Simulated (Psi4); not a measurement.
C2H7OS (SMILES CS(C)=[OH+]), charge +1, singlet, at a GFN2-xTB geometry, with bond 5-1 at 1.6 times its length.

Psi4 was given this input:
```
memory 2 GB

molecule mol {
1 1
C     1.401716   -0.754816   -0.131449
S    -0.026312    0.131071    0.513168
C    -1.337218   -0.837108   -0.250863
O    -0.020319    1.383872   -0.487622
H     2.848671    0.074341    0.362262
H     1.410650   -1.757037    0.287329
H     1.354837   -0.796001   -1.215898
H    -1.193836   -0.872577   -1.327017
H    -2.294393   -0.374815   -0.023454
H    -1.322460   -1.839154    0.168169
H    -0.064312    2.259605   -0.082083
}

set {
  basis pcseg-1
  reference rks
}

energy('b3lyp')
print_variables()
```

Problem. What does this run give for the nuclear repulsion energy, total energy, number of basis functions?

Solution. 
| Quantity | Value |
|---|---|
| nuclear repulsion energy | 190.5182 Eh |
| total energy | -553.4193 Eh |
| number of basis functions | 95 |
